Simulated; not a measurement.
Consider the redistribution: `CO[BH][ZnH]` + `CB(C)Cl` → `C[B](C)[ZnH]` + `COBCl`.

Calculated with an electronic-structure code (gas phase, PBE0-D4/def2-TZVP geometries, no zero-point term in ΔE). CBS: MP2 limit from def2 TZ/QZ plus the TZ coupled-cluster correction, frozen cores. DFT in def2-TZVPP. B3LYP here is the variant with VWN-RPA as its local correlation; programs differ in this. Scalar relativity is left out up to krypton. One conformer a species, not always the lowest.

| level | ΔE (kJ/mol) | difference from CCSD(T)/CBS |
| --- | --- | --- |
| LDA (SPW92) | 16.4 | -0.4 |
| B97M-V | 16.4 | -0.4 |
| PBE0-D4 | 15.8 | -1.0 |
| B3LYP-D4 | 16.0 | -0.8 |
| CAM-B3LYP-D4 | 17.0 | 0.2 |
| PBE0 | 15.9 | -0.9 |
| B3LYP | 15.9 | -0.9 |
| CCSD/def2-SVP | 14.8 | -2.0 |
| HF/def2-TZVPP | 15.4 | -1.4 |
| HF/def2-QZVPP | 15.5 | -1.3 |
| CCSD(T)/CBS | 16.8 | 0 |

Largest T1 diagnostic among the species: 0.016.

Leaving LDA and LC-ωPBE aside and taking each functional with its dispersion term where it has one, the values, not all of them listed here, spread over 2.3 kJ/mol, from r2SCAN-D4 to ωB97X-V.

Wall times of runs on species here (8 to 11 atoms): LC-wPBE/def2-TZVPP single point (3 runs), 1.8 to 3 s each on 4 threads; PBE0-D4/def2-TZVP vibrational analysis (4 runs), 84 s to 2.2 min each on 2 to 4 threads. They ran on Arm Neoverse V1 or Arm Neoverse V2 (where recorded). Some hosts were shared, and the program was a development build.
